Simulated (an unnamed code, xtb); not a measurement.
# C5H6ClFGe: which of two isomers lies lower

Structure X is `FC1=C[CH2][GeH2][CH]=C1Cl`, a singlet and structure Y is `[CH3][Ge@@H]1[CH]=C(F)C=[C]1Cl`, a singlet. Both are isolated molecules in the gas phase, relaxed with B3LYP-D3(BJ)/def2-SVP; the shapes shown needn't be the lowest conformers.

X (Å):

```yaml
atoms:
  - { symbol: C, position_ang: [0.3524, -0.1011, -0.5196] }
  - { symbol: C, position_ang: [0.7725, 0.4266, 0.6420] }
  - { symbol: C, position_ang: [0.5181, -0.1082, 2.0223] }
  - { symbol: C, position_ang: [-1.1515, -1.9596, 0.2574] }
  - { symbol: C, position_ang: [-0.4896, -1.3046, -0.7122] }
  - { symbol: Cl, position_ang: [-0.5800, -1.8599, -2.3752] }
  - { symbol: F, position_ang: [0.7166, 0.5044, -1.6610] }
  - { symbol: Ge, position_ang: [-1.0315, -1.3295, 2.0946] }
  - { symbol: H, position_ang: [1.3923, 1.3244, 0.5447] }
  - { symbol: H, position_ang: [0.3785, 0.7235, 2.7302] }
  - { symbol: H, position_ang: [1.4085, -0.6586, 2.3788] }
  - { symbol: H, position_ang: [-2.3308, -0.6035, 2.5105] }
  - { symbol: H, position_ang: [-0.7834, -2.5057, 3.0595] }
  - { symbol: H, position_ang: [-1.7475, -2.8313, -0.0225] }
```

Y (Å):

```yaml
atoms:
  - { symbol: C, position_ang: [0.3472, -0.4874, -3.0049] }
  - { symbol: C, position_ang: [-0.8843, -1.7557, -0.2004] }
  - { symbol: C, position_ang: [-2.0012, -1.1729, 0.2729] }
  - { symbol: C, position_ang: [-2.2454, 0.2746, 0.0924] }
  - { symbol: C, position_ang: [-1.2716, 0.9382, -0.5609] }
  - { symbol: Cl, position_ang: [-1.3172, 2.6313, -0.9211] }
  - { symbol: F, position_ang: [-2.9642, -1.8343, 0.9294] }
  - { symbol: Ge, position_ang: [0.1485, -0.3453, -1.0633] }
  - { symbol: H, position_ang: [-0.6197, -0.7532, -3.4551] }
  - { symbol: H, position_ang: [1.0887, -1.2574, -3.2635] }
  - { symbol: H, position_ang: [0.6805, 0.4782, -3.4136] }
  - { symbol: H, position_ang: [1.4876, -0.0183, -0.3742] }
  - { symbol: H, position_ang: [-0.6820, -2.8193, -0.0757] }
  - { symbol: H, position_ang: [-3.1663, 0.7205, 0.4769] }
```

Runs give these differences E(Y) − E(X): GFN2-xTB +0.192 eV; HF/STO-3G −0.108 eV (at GFN2-xTB geometries); r2SCAN-D4/def2-SVP −0.148 eV (at GFN2-xTB geometries).

Which of the two would you expect CCSD(T)/def2-SVP + ΔMP2/def2-TZVPP electronic energies to favour?

Structure Y; the calculation gives E(Y) − E(X) = −0.296 eV.

How the difference moves with the method:

```csv
level,geometry,E(Y) − E(X) (eV),departure from the last row (eV),"job, with rough time for the two"
GFN2-xTB,GFN2-xTB,+0.192,+0.488,optimisation
HF/STO-3G,GFN2-xTB,−0.108,+0.189,"single point, 0.62 s"
r2SCAN-D4/def2-SVP,GFN2-xTB,−0.148,+0.148,"single point, 5 s"
B3LYP-D3(BJ)/def2-SVP,B3LYP-D3(BJ)/def2-SVP,−0.119,+0.177,"optimisation, 56 s"
HF/def2-SVP,B3LYP-D3(BJ)/def2-SVP,−0.183,+0.113,part of the CCSD(T) run
MP2/def2-SVP,B3LYP-D3(BJ)/def2-SVP,−0.193,+0.103,part of the CCSD(T) run
CCSD(T)/def2-SVP,B3LYP-D3(BJ)/def2-SVP,−0.141,+0.156,single point
CCSD(T)/def2-SVP + ΔMP2/def2-TZVPP,B3LYP-D3(BJ)/def2-SVP,−0.296,,"single point, 2.7 min"
```

As drawn, Y has 1 C–Ge, 1 C–H in place of 1 C–C, 1 Ge–H. Structure X has a 6-membered ring, Y a 5-membered ring.

GFN2-xTB puts the two in the other order. The largest departure from CCSD(T)/def2-SVP + ΔMP2/def2-TZVPP is that of GFN2-xTB, 0.488 eV. The last row adds to CCSD(T) the change of the MP2 difference between the two basis sets, here −0.156 eV, a large step that makes the value less sure.

With thermal terms from frequencies at re-optimised GFN2-xTB minima (ideal gas, soft modes damped towards free rotors, one conformer each, 298.15 K, 1 atm): on the last row, ΔE + ΔZPE = −0.264, ΔH = −0.242, ΔG = −0.296 eV.

The correlated steps freeze 20 core orbitals; the filled d shell of Ge is correlated, in a basis made for valence electrons. Mirror images aren't counted in ΔG. Codes used: unnamed code, xtb 6.7.1; the last row on 4 threads of Arm Neoverse V2 on a shared host.
